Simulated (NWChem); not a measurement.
```csv
,SMILES,formula,geometry optimised at
A,[F][Al]([I])[I],AlI2F,PBE-D3(BJ)/def2-SVP
B,F[C@@H]1C[C@]1(Cl)F,C3H3ClF2,PBE0/def2-SVP
C,[NH]=[W](=[NH])([OH])[F],WN2H3OF,PBE0/def2-SVP
D,[SH][Mo](=[S])([OH])=[S],MoH2S3O,PBE0/def2-SVP
```

**Question.** Rank by dipole moment, lowest first, as NWChem gives it at M06-L/def2-SVP; def2 core potentials past Kr. Flexible species stand in one conformer each, which need not be the lowest.

**Answer.** A (1.09 D), B (2.07 D), D (2.43 D), C (3.24 D)
